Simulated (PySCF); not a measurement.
Values are calculated unless marked as measured or tabulated.
## Ga3SiH6

Ga3SiH6 is a small molecule, neutral, doublet. The structure, one conformer, was relaxed in the gas phase by PBE0-D3(BJ)/def2-SVP. No frequency run checks that it is a minimum.

SMILES: [GaH2][Si]([GaH2])[GaH2]

```xyz
10

Si    0.013   -0.007   -0.005
Ga   -1.952    0.273   -1.342
Ga    0.823   -2.204    0.492
Ga    1.144    1.919    0.848
H    -2.576    1.707   -1.526
H    -2.614   -0.972   -2.041
H     2.240   -2.390    1.150
H    -0.068   -3.459    0.167
H     0.411    3.311    0.878
H     2.621    1.796    1.380
```
(Å; atoms numbered from 1)

EPR values by unrestricted B3LYP, IGLO-III on Si, def2-TZVP-core on Ga, pcH-1 on H (-core: s and p functions uncontracted, three tight s functions added).

Problem. Predict g and the largest hyperfine couplings. Where does the spin sit?

Solution. g = 1.9967, 1.9972, 2.0031. The spin sits on Si1 (87 %, bonded to 3 Ga) by Mulliken populations.
| atom | isotope | isotropic (MHz) | dipolar, principal values (MHz) |
| --- | --- | --- | --- |
| Si1 | 29Si | -60.3 | -134.8, 67.4, 67.4 |
| Ga4 | 69Ga | -38.0 | -22.1, -12.2, 34.3 |
| Ga3 | 69Ga | -31.8 | -24.0, -13.4, 37.4 |
| Ga2 | 69Ga | -28.9 | -25.0, -14.0, 39.1 |
| H6 | 1H | -7.1 | -1.9, -0.8, 2.7 |
| H8 | 1H | -6.9 | -1.9, -0.8, 2.7 |

Problem. How do the isotropic couplings move with BHandHLYP?

Solution. Si1 -60.3 to -74.0 MHz, Ga4 -38.0 to -49.6 MHz, Ga3 -31.8 to -44.1 MHz, Ga2 -28.9 to -41.4 MHz.

Hyperfine couplings lack scalar relativity, which matters from Cu on.

The 2 runs behind this took 22 min in all, one thread each of Arm Neoverse V1 on a shared host, launched as `OMP_NUM_THREADS=1 python cluster_run.py task.json out`.
